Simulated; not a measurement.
Harmonic frequencies (cm⁻¹) at PBE0-D4/def2-TZVP from the program: 105, 296, 415, 475, 549, 615, 663, 731, 877, 914, 950, 998, 1336, 1378, 2250, 2277, 3079, 3167.

**Question.** Which molecule is it?
A. `C=C1[SiH2]S1`
B. `S=C1C[SiH2]1`
C. `C#CS[SiH3]`
D. `[SiH3]C#CS`

**Answer.** B.

Wall-clock times of runs on species here: PBE0-D4/def2-TZVP vibrational analysis (4 runs), 60 s to 2.4 min each. They ran on 2 to 4 threads of Arm Neoverse V1 or Arm Neoverse V2 (where recorded). Some shared hosts; development build.
